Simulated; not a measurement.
Starting geometry of a relaxation: [GeH2]+ (intended: bonds Ge1–H2, Ge1–H3), every atom displaced at random, sigma 0.20 A.

```xyz
3

Ge    -0.1155     0.2588     0.8741
H     -0.0654    -1.2669    -0.6749
H      0.1810     1.0082    -0.1992
```
Charge +1, spin multiplicity 2.

Calculation: frozen-core CCSD(T)/def2-TZVP, unrestricted.

After 7 energy evaluations the energy has fallen by 200.9 kJ/mol and the intended bonds are there. Against the start: Newly counted as bonds: Ge1–H2 (2.17 → 1.54 Å). The end point (C2v): minimum.

Final geometry:
Bonds (Å): Ge1–H2 1.545, Ge1–H3 1.545; angles (°): H2–Ge1–H3 121.1.

At the end point <S²> of the reference = 0.76. Bonds are judged by distance (1.2 times the sum of covalent radii, 1.32 for bridging hydrogen, 1.5 where pieces are held stiffly; atoms across a flat four-ring of two O, N, S or halogen bridges, and doubly bridged s-block atoms, are not joined).
